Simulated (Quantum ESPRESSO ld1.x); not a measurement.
Pu4+, 90 electrons, occupied as [Rn] 5f4. All-electron calculation, Dirac Kohn-Sham, BLYP, spin-unpolarised, spherical densities, point nucleus; open shells are shared between the two j in proportion to 2j + 1. Program: ld1.x of Quantum ESPRESSO 7.5. Some entries of the table are withheld. Estimate them.

| orbital | occ. | eigenvalue (eV) | <r^2> (bohr^2) | <1/r> (bohr^-1) |
|---|---|---|---|---|
| 1s1/2 | 2 | -122156 | 0.0002456 | 128.1 |
| 2s1/2 | 2 | -23034.3 | 0.003608 | 32.51 |
| 2p1/2 | 2 | -22220.9 | 0.002476 | 32.37 |
| 2p3/2 | 4 | -17954.9 | 0.003639 | 23.36 |
| 3s1/2 | 2 | -5886.08 | 0.02336 | 11.79 |
| 3p1/2 | 2 | -5517.79 | 0.02095 | 11.67 |
| 3p3/2 | 4 | -4529.18 | 0.02705 | 9.287 |
| 3d3/2 | 4 | -3953.73 | 0.02024 | (1) |
| 3d5/2 | 6 | -3755.76 | 0.02186 | (2) |
| 4s1/2 | 2 | -1549.75 | 0.1079 | 5.052 |
| 4p1/2 | 2 | -1383.06 | 0.1074 | 4.935 |
| 4p3/2 | 4 | -1122.45 | 0.1344 | 4.116 |
| 4d3/2 | 4 | -859.392 | 0.1331 | 3.938 |
| 4d5/2 | 6 | -811.841 | 0.1416 | 3.773 |
| 4f5/2 | 6 | -465.756 | 0.1335 | 3.515 |
| 4f7/2 | 8 | -453.130 | 0.1376 | 3.453 |
| 5s1/2 | 2 | -379.794 | 0.4566 | (3) |
| 5p1/2 | 2 | -314.035 | 0.4937 | 2.145 |
| 5p3/2 | 4 | -250.459 | 0.6177 | 1.839 |
| 5d3/2 | 4 | -154.427 | 0.7699 | 1.621 |
| 5d5/2 | 6 | -144.907 | 0.8217 | 1.559 |
| 6s1/2 | 2 | -89.0252 | 2.124 | 0.9704 |
| 6p1/2 | 2 | -69.1188 | 2.586 | 0.8707 |
| 6p3/2 | 4 | -57.6842 | 3.320 | 0.7499 |
| 5f5/2 | 1.71429 | -43.2697 | 1.770 | (4) |
| 5f7/2 | 2.28571 | -42.0311 | 1.848 | (5) |
| 6d3/2 | 0 | -34.1501 | (6) | 0.5636 |
| 6d5/2 | 0 | -33.0254 | (7) | 0.5440 |
| 7s1/2 | 0 | -31.7074 | 9.725 | 0.4328 |

Answer. 
(1) 3d3/2 <1/r> (bohr^-1): 9.191
(2) 3d5/2 <1/r> (bohr^-1): 8.722
(3) 5s1/2 <1/r> (bohr^-1): 2.258
(4) 5f5/2 <1/r> (bohr^-1): 1.076
(5) 5f7/2 <1/r> (bohr^-1): 1.052
(6) 6d3/2 <r^2> (bohr^2): 5.697
(7) 6d5/2 <r^2> (bohr^2): 6.067

Run time: the calculation behind this needed 1 s (wall time) on one thread of Intel Xeon at 2.6 GHz. The host was shared with other jobs, which can slow a run.
